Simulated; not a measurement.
The roentgenium ion Rg3+, 108 electrons, occupied as [Hg] 5f14 6p(1/2: 2, 3/2: 3) 6d(3/2: 4, 5/2: 3) 7s2 (not the ground configuration). Calculated with a radial shooting solver on a logarithmic mesh with Libxc functionals: Dirac Kohn-Sham, relativistic LDA (MacDonald-Vosko exchange, VWN5 correlation), spin-unpolarised, spherical densities, finite nucleus; Fermi nuclear charge, rms radius 6.05 fm (estimated from 0.836 A^(1/3) + 0.57 fm). Some entries of the table are withheld. Estimate them.

orbital,occ.,eigenvalue (eV),r(max) (bohr),<1/r> (bohr^-1)
1s1/2,2,-185061.7,0.005459,180.2
2s1/2,2,-37466.93,0.03549,48.10
2p1/2,2,-36495.60,0.02333,48.62
2p3/2,4,-26401.56,0.03509,28.33
3s1/2,2,-10043.16,0.1019,16.92
3p1/2,2,-9569.603,0.09277,16.95
3p3/2,4,-7130.722,0.1156,11.54
3d3/2,4,-6390.368,0.08731,11.45
3d5/2,6,-5964.868,0.09294,10.62
4s1/2,2,-2874.915,0.2256,7.210
4p1/2,2,-2643.501,0.2198,7.136
4p3/2,4,-1950.660,0.2617,5.285
4d3/2,4,(1),0.2474,(2)
4d5/2,6,(3),0.2583,(4)
4f5/2,6,-1000.297,0.2110,4.618
4f7/2,8,-966.7494,0.2156,4.507
5s1/2,2,-762.8920,0.4496,3.334
5p1/2,2,-659.8064,0.4538,3.233
5p3/2,4,-462.0300,0.5331,2.511
5d3/2,4,-311.8080,0.5513,2.309
5d5/2,6,-283.4363,0.5740,2.186
6s1/2,2,-164.0897,0.8959,1.473
6p1/2,2,-127.3760,0.9414,1.363
5f5/2,6,-106.4611,0.6210,1.808
5f7/2,8,-100.5925,0.6337,1.761
6p3/2,3,-86.5306,1.132,1.061
6d3/2,4,-43.9208,1.344,0.8294
6d5/2,3,-40.2784,1.417,0.7789
7s1/2,2,-38.5871,1.979,0.5977

Answer. 
(1) 4d3/2 eigenvalue (eV): -1590.296
(2) 4d3/2 <1/r> (bohr^-1): 5.124
(3) 4d5/2 eigenvalue (eV): -1476.349
(4) 4d5/2 <1/r> (bohr^-1): 4.828

Time and hardware: the calculation behind this needed 0.18 s (wall time) on one thread (processor not recorded).
